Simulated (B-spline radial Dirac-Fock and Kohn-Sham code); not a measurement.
## X-ray scattering factor of Bh⁹⁵⁺

System: bohrium as Bh⁹⁵⁺ in the configuration 1s2 2s2 2p6 3s2 (predicted ground configuration).

Calculated with a radial finite-basis atomic code, using relativistic Hartree-Fock (Dirac-Fock) wave functions, averaged over the configuration. f₀ is the Fourier transform of the spherical electron density, S the Waller-Hartree incoherent function, and s = sin θ/λ. The electron scattering factor follows from the Mott-Bethe formula f_e = 0.023934 Å⁻¹·(Z − f₀)/s².

```csv
s (Å⁻¹),f₀,S,f_e (Å)
0,12.000,0.000,–
0.05,11.999,0.001,909.500
0.1,11.997,0.005,227.381
0.15,11.992,0.012,101.063
0.2,11.987,0.022,56.851
0.25,11.979,0.034,36.388
0.3,11.970,0.049,25.272
0.35,11.959,0.067,18.569
0.4,11.946,0.087,14.219
0.45,11.932,0.109,11.236
0.5,11.917,0.135,9.103
0.6,11.880,0.192,6.324
0.7,11.838,0.259,4.648
0.8,11.789,0.335,3.561
0.9,11.734,0.419,2.815
1,11.674,0.511,2.282
1.1,11.608,0.609,1.887
1.2,11.537,0.714,1.587
1.4,11.379,0.939,1.168
1.6,11.203,1.180,0.896
1.8,11.011,1.432,0.709
2,10.806,1.689,0.576
2.5,10.247,2.327,0.371
3,9.652,2.927,0.259
3.5,9.050,3.472,0.191
4,8.464,3.968,0.147
5,7.389,4.864,0.095
6,6.465,5.683,0.067
```

f₀ starts at the number of electrons, 12. The sum of ⟨r²⟩ over the electrons is 0.04563 bohr². For an ion f_e diverges as s goes to zero, because of the net charge.
